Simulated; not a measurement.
Molecule: 3-methoxyprop-1-en-2-ylsilane, C4H10OSi, charge 0, multiplicity 1. SMILES: C=C(COC)[SiH3]
Geometry from a B3LYP-D3(BJ)/def2-TZVP optimisation:
```xyz
16

C     -0.6806     1.6214     0.3121
C     -0.6244     0.3056     0.1075
Si    -2.1877    -0.7213     0.1055
C      0.6760    -0.4085    -0.1281
O      1.7711     0.4764    -0.1016
C      3.0036    -0.1730    -0.3208
H      0.2147     2.2308     0.3165
H     -1.6234     2.1272     0.4811
H     -3.3478     0.1633     0.3531
H     -2.3602    -1.4134    -1.1966
H     -2.1295    -1.7693     1.1554
H      0.8067    -1.1920     0.6362
H      0.6366    -0.9295    -1.0987
H      3.2018    -0.9282     0.4506
H      3.7818     0.5874    -0.2821
H      3.0298    -0.6629    -1.3026
```

Wanted: vertical triplet-singlet gap (E(triplet) - E(singlet); each state is the SCF solution reached for its spin), in kcal/mol. Valence correlation only, unless marked. UHF or UKS for open shells. Spin-orbit coupling is left out. Non-relativistic. 

```tsv
level	program	vertical triplet-singlet gap (kcal/mol)
HF/aug-cc-pV(D+d)Z	unnamed code	78.2
HF/aug-cc-pV(T+d)Z	unnamed code	77.4
SVWN5/def2-TZVPD	unnamed code	104.1
PBE/def2-TZVPD	unnamed code	98.5
r2SCAN/def2-TZVPD	unnamed code	92.7
B3LYP/def2-TZVPD	unnamed code	98.7
PBE0/def2-TZVPD	unnamed code	95.5
BHLYP/def2-TZVPD	unnamed code	94.4
CAM-B3LYP/def2-TZVPD	unnamed code	98.0
wB97M-V/def2-TZVPD	unnamed code	102.3
wB97X-V/def2-TZVPD	unnamed code	101.3
B2PLYP/def2-TZVPD	unnamed code	101.5
MP2/aug-cc-pV(D+d)Z	unnamed code	107.2
RI-MP2/aug-cc-pV(T+d)Z	unnamed code	107.2
SCS-MP2/aug-cc-pV(D+d)Z	unnamed code	107.4
CCSD/aug-cc-pV(D+d)Z	unnamed code	100.8
CCSD(T)/aug-cc-pV(D+d)Z	unnamed code	103.6
```
